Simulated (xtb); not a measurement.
xtb input (GFN1-xTB):

```bash
xtb mol.xyz --gfn 1 --sp --chrg 0 --uhf 1
```
mol.xyz:
```
4

Ge     0.22730056    -0.19776560    -0.01407944
F      0.78367187     1.44501103     0.01262969
F     -0.84716950    -0.33099937    -1.36934336
F     -0.74468214    -0.41084510     1.40677390
```

Output:

```
-----------------------------------------------------------
     |                   =====================                   |
     |                           x T B                           |
     |                   =====================                   |
     |                         S. Grimme                         |
     |          Mulliken Center for Theoretical Chemistry        |
     |                    University of Bonn                     |
      -----------------------------------------------------------

   xtb is free software: you can redistribute it and/or modify it under
   the terms of the GNU Lesser General Public License as published by
   the Free Software Foundation, either version 3 of the License, or
   (at your option) any later version.

   xtb is distributed in the hope that it will be useful,
   but WITHOUT ANY WARRANTY; without even the implied warranty of
   MERCHANTABILITY or FITNESS FOR A PARTICULAR PURPOSE.  See the
   GNU Lesser General Public License for more details.

   Cite this work as:
   * C. Bannwarth, E. Caldeweyher, S. Ehlert, A. Hansen, P. Pracht,
     J. Seibert, S. Spicher, S. Grimme, WIREs Comput. Mol. Sci., 2020, 11,
     e01493. DOI: 10.1002/wcms.1493

   for GFN2-xTB:
   * C. Bannwarth, S. Ehlert and S. Grimme., J. Chem. Theory Comput., 2019,
     15, 1652-1671. DOI: 10.1021/acs.jctc.8b01176
   for GFN1-xTB:
   * S. Grimme, C. Bannwarth, P. Shushkov, J. Chem. Theory Comput., 2017,
     13, 1989-2009. DOI: 10.1021/acs.jctc.7b00118
   for GFN0-xTB:
   * P. Pracht, E. Caldeweyher, S. Ehlert, S. Grimme, ChemRxiv, 2019, preprint.
     DOI: 10.26434/chemrxiv.8326202.v1
   for GFN-FF:
   * S. Spicher and S. Grimme, Angew. Chem. Int. Ed., 2020, 59, 15665-15673.
     DOI: 10.1002/anie.202004239

   for ALPB and GBSA implicit solvation:
   * S. Ehlert, M. Stahn, S. Spicher, S. Grimme, J. Chem. Theory Comput.,
     2021, 17, 4250-4261. DOI: 10.1021/acs.jctc.1c00471

   for ddCOSMO and CPCM-X implicit solvation:
   * M. Stahn, S. Ehlert, S. Grimme, J. Phys. Chem. A,
     2023, XX, XXXX-XXXX. DOI: 10.1021/acs.jpca.3c04382

   for DFT-D4:
   * E. Caldeweyher, C. Bannwarth and S. Grimme, J. Chem. Phys., 2017,
     147, 034112. DOI: 10.1063/1.4993215
   * E. Caldeweyher, S. Ehlert, A. Hansen, H. Neugebauer, S. Spicher,
     C. Bannwarth and S. Grimme, J. Chem. Phys., 2019, 150, 154122.
     DOI: 10.1063/1.5090222
   * E. Caldeweyher, J.-M. Mewes, S. Ehlert and S. Grimme, Phys. Chem. Chem. Phys.
     2020, 22, 8499-8512. DOI: 10.1039/D0CP00502A

   for sTDA-xTB:
   * S. Grimme and C. Bannwarth, J. Chem. Phys., 2016, 145, 054103.
     DOI: 10.1063/1.4959605

   in the mass-spec context:
   * V. Asgeirsson, C. Bauer and S. Grimme, Chem. Sci., 2017, 8, 4879.
     DOI: 10.1039/c7sc00601b
   * J. Koopman and S. Grimme, ACS Omega 2019, 4, 12, 15120-15133.
     DOI: 10.1021/acsomega.9b02011

   for metadynamics refer to:
   * S. Grimme, J. Chem. Theory Comput., 2019, 155, 2847-2862
     DOI: 10.1021/acs.jctc.9b00143

   for SPH calculations refer to:
   * S. Spicher and S. Grimme, J. Chem. Theory Comput., 2021, 17, 1701-1714
     DOI: 10.1021/acs.jctc.0c01306

   for ONIOM refer to:
   * C. Plett, A. Katbashev, S. Ehlert, S. Grimme, M. Bursch,
     Phys. Chem. Chem. Phys., 2023, 25, 17860-17868. DOI: 10.1039/D3CP02178E

   for DIPRO refer to:
   * J. Kohn, N. Gildemeister, S. Grimme, D. Fazzi, A. Hansen,
     J. Chem. Phys., 2023, just accepted.

   for PTB refer to:
   * S. Grimme, M. Mueller, A. Hansen, J. Chem. Phys., 2023, 158, 124111.
     DOI: 10.1063/5.0137838

   with help from (in alphabetical order)
   P. Atkinson, C. Bannwarth, F. Bohle, G. Brandenburg, E. Caldeweyher
   M. Checinski, S. Dohm, S. Ehlert, S. Ehrlich, I. Gerasimov, C. Hölzer
   A. Katbashev, J. Kohn, J. Koopman, C. Lavigne, S. Lehtola, F. März, M. Müller,
   F. Musil, H. Neugebauer, J. Pisarek, C. Plett, P. Pracht, F. Pultar,
   J. Seibert, P. Shushkov, S. Spicher, M. Stahn, M. Steiner, T. Strunk,
   J. Stückrath, T. Rose, and J. Unsleber

   ID    Z sym.   atoms
    1   32 Ge     1
    2    9 F      2-4

           -------------------------------------------------
          |                Calculation Setup                |
           -------------------------------------------------

           -------------------------------------------------
          |                 G F N 1 - x T B                 |
           -------------------------------------------------

        Reference                      10.1021/acs.jctc.7b00118
      * Hamiltonian:
        H0-scaling (s, p, d)           1.850000    2.250000    2.000000
        zeta-weighting                 0.000000
      * Dispersion:
        s8                             2.400000
        a1                             0.630000
        a2                             5.000000
        s9                             0.000000
      * Repulsion:
        kExp                           1.500000
        rExp                           1.000000
      * Coulomb:
        alpha                          2.000000
        third order                    atomic
        anisotropic                    false
      * Halogen bond correction:
        rad-scale                      1.300000
        damping                        0.440000

          ...................................................
          :                      SETUP                      :
          :.................................................:
          :  # basis functions                  22          :
          :  # atomic orbitals                  21          :
          :  # shells                            9          :
          :  # electrons                        25          :
          :  # halogen bonds                     0          :
          :  max. iterations                   250          :
          :  Hamiltonian                  GFN1-xTB          :
          :  restarted?                      false          :
          :  GBSA solvation                  false          :
          :  PC potential                    false          :
          :  electronic temp.          300.0000000     K    :
          :  accuracy                    1.0000000          :
          :  -> integral cutoff          0.2500000E+02      :
          :  -> integral neglect         0.1000000E-07      :
          :  -> SCF convergence          0.1000000E-05 Eh   :
          :  -> wf. convergence          0.2000000E-04 e    :
          :  Broyden damping             0.4000000          :
          :  net charge                          0          :
          :  unpaired electrons                  1          :
          ...................................................

 iter      E             dE          RMSdq      gap      omega  full diag
   1    -17.0745850 -0.170746E+02  0.526E+00    5.14       0.0  T
   2    -17.0598914  0.146936E-01  0.372E+00    6.16       1.0  T
   3    -16.9694626  0.904288E-01  0.321E+00    4.92       1.0  T
   4    -17.1071993 -0.137737E+00  0.573E-01    5.89       1.0  T
   5    -17.1086585 -0.145916E-02  0.901E-02    5.79       1.0  T
   6    -17.1086689 -0.104423E-04  0.688E-02    5.82       1.0  T
   7    -17.1087188 -0.498646E-04  0.143E-02    5.81       3.5  T
   8    -17.1087203 -0.150468E-05  0.503E-04    5.81      99.4  T
   9    -17.1087203 -0.124079E-08  0.460E-06    5.81   10866.0  T
  10    -17.1087203 -0.390799E-13  0.418E-09    5.81  100000.0  T

   *** convergence criteria satisfied after 10 iterations ***

         #    Occupation            Energy/Eh            Energy/eV
      -------------------------------------------------------------
         1        2.0000           -0.8371294             -22.7795
       ...           ...                  ...                  ...
         7        2.0000           -0.5558930             -15.1266
         8        2.0000           -0.5450492             -14.8315
         9        2.0000           -0.5450492             -14.8315
        10        2.0000           -0.5348810             -14.5549
        11        2.0000           -0.5343261             -14.5398
        12        2.0000           -0.5343261             -14.5398
        13        1.0000           -0.4254448             -11.5769 (HOMO)
        14                         -0.2120133              -5.7692 (LUMO)
        15                         -0.2120133              -5.7692
        16                         -0.1921389              -5.2284
        17                         -0.1696815              -4.6173
        18                         -0.1696815              -4.6173
       ...                                ...                  ...
        21                         -0.0293713              -0.7992
      -------------------------------------------------------------
                  HL-Gap            0.2134315 Eh            5.8078 eV
             Fermi-level           -0.3993072 Eh          -10.8657 eV

 SCC (total)                   0 d,  0 h,  0 min,  0.005 sec
 SCC setup                      ...        0 min,  0.000 sec (  2.713%)
 Dispersion                     ...        0 min,  0.000 sec (  1.149%)
 classical contributions        ...        0 min,  0.000 sec (  0.524%)
 integral evaluation            ...        0 min,  0.001 sec ( 24.696%)
 iterations                     ...        0 min,  0.002 sec ( 36.476%)
 molecular gradient             ...        0 min,  0.001 sec ( 29.721%)
 printout                       ...        0 min,  0.000 sec (  4.445%)

         :::::::::::::::::::::::::::::::::::::::::::::::::::::
         ::                     SUMMARY                     ::
         :::::::::::::::::::::::::::::::::::::::::::::::::::::
         :: total energy             -17.098972455840 Eh    ::
         :: gradient norm              0.022769124988 Eh/a0 ::
         :: HOMO-LUMO gap              5.807765784535 eV    ::
         ::.................................................::
         :: SCC energy               -17.108720281560 Eh    ::
         :: -> electrostatic           0.058287568390 Eh    ::
         :: repulsion energy           0.010356059007 Eh    ::
         :: dispersion energy         -0.000608233286 Eh    ::
         :: halogen bond corr.         0.000000000000 Eh    ::
         :: add. restraining           0.000000000000 Eh    ::
         :: total charge              -0.000000000000 e     ::
         :::::::::::::::::::::::::::::::::::::::::::::::::::::

           -------------------------------------------------
          |                Property Printout                |
           -------------------------------------------------

    * Orbital Energies and Occupations

         #    Occupation            Energy/Eh            Energy/eV
      -------------------------------------------------------------
         1        2.0000           -0.8371294             -22.7795
         2        2.0000           -0.8290783             -22.5604
         3        2.0000           -0.8290783             -22.5604
         4        2.0000           -0.6334597             -17.2373
         5        2.0000           -0.5623663             -15.3028
         6        2.0000           -0.5623663             -15.3028
         7        2.0000           -0.5558930             -15.1266
         8        2.0000           -0.5450492             -14.8315
         9        2.0000           -0.5450492             -14.8315
        10        2.0000           -0.5348810             -14.5549
        11        2.0000           -0.5343261             -14.5398
        12        2.0000           -0.5343261             -14.5398
        13        1.0000           -0.4254448             -11.5769 (HOMO)
        14                         -0.2120133              -5.7692 (LUMO)
        15                         -0.2120133              -5.7692
        16                         -0.1921389              -5.2284
Note: The following floating-point exceptions are signalling: IEEE_DENORMAL
normal termination of xtb
        17                         -0.1696815              -4.6173
        18                         -0.1696815              -4.6173
        19                         -0.1645335              -4.4772
        20                         -0.0293713              -0.7992
        21                         -0.0293713              -0.7992
      -------------------------------------------------------------
                  HL-Gap            0.2134315 Eh            5.8078 eV
             Fermi-level           -0.3993072 Eh          -10.8657 eV

  Mulliken/CM5 charges         n(s)   n(p)   n(d)
     1Ge    0.76978  0.79517   1.429  1.265  0.536
     2F    -0.25659 -0.26506   1.841  5.416  0.000
     3F    -0.25659 -0.26506   1.841  5.416  0.000
     4F    -0.25659 -0.26506   1.841  5.416  0.000

Wiberg/Mayer (AO) data.
largest (>0.10) Wiberg bond orders for each atom

 ---------------------------------------------------------------------------
     #   Z sym  total        # sym  WBO       # sym  WBO       # sym  WBO
 ---------------------------------------------------------------------------
     1  32 Ge   3.277 --     3 F    1.092     4 F    1.092     2 F    1.092
     2   9 F    1.230 --     1 Ge   1.092
     3   9 F    1.230 --     1 Ge   1.092
     4   9 F    1.230 --     1 Ge   1.092
 ---------------------------------------------------------------------------

Topologies differ in total number of bonds
Writing topology from bond orders to xtbtopo.mol

 dipole moment from electron density (au)
     X       Y       Z
   0.6880  -0.5986  -0.0426  total (Debye):    2.321

           -------------------------------------------------
          | TOTAL ENERGY              -17.098972455840 Eh   |
          | GRADIENT NORM               0.022769124988 Eh/α |
          | HOMO-LUMO GAP               5.807765784535 eV   |
           -------------------------------------------------

------------------------------------------------------------------------
------------------------------------------------------------------------
 total:
 SCF:
```
